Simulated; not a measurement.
All-electron atom: the berkelium ion Bk27+ in [Xe] 4f14 5d2. All-electron calculation, non-relativistic Kohn-Sham, LB94 model potential, spin-polarised, spherical densities, point nucleus; open shells are filled with parallel spins first (spin-orbit coupling, left out, can overturn this in heavy ions); relativity is left out, which matters for an element this heavy. Program: a radial shooting solver on a logarithmic mesh with Libxc functionals. Some entries of the table are withheld. Estimate them.

orbital  occ.  eigenvalue (eV)  <r^2> (bohr^2)
1s down     1        -113115.2       0.0003239
1s up       1        -113115.2       0.0003239
2s up       1        -20454.92        0.004949
2s down     1        -20454.54        0.004949
2p up       3        -19858.82        0.003626
2p down     3        -19858.61        0.003626
3s up       1        -5787.367         0.02949
3s down     1        -5787.240         0.02949
3p up       3        -5490.537         0.02682
3p down     3        -5490.328         0.02682
3d up       5        -4934.839         0.02016
3d down     5        -4934.383         0.02016
4s up       1        -2017.334          0.1290
4s down     1        -2017.140          0.1291
4p up       3        -1876.836          0.1284
4p down     3        -1876.617          0.1285
4d up       5        -1614.221          0.1247
4d down     5        -1613.967          0.1249
4f up       7        -1249.348             (1)
4f down     7        -1249.142             (2)
5s up       1        -933.9348          0.4647
5s down     1        -933.0623          0.4633
5p up       3        -873.3319          0.4858
5p down     3        -872.3571          0.4843
5d up       2        -763.6246          0.5308
5d down     0        -762.5007          0.5291

Answer. 
(1) 4f up <r^2> (bohr^2): 0.1112
(2) 4f down <r^2> (bohr^2): 0.1113

The run behind this took 0.28 s (wall time) on one thread (processor not recorded).
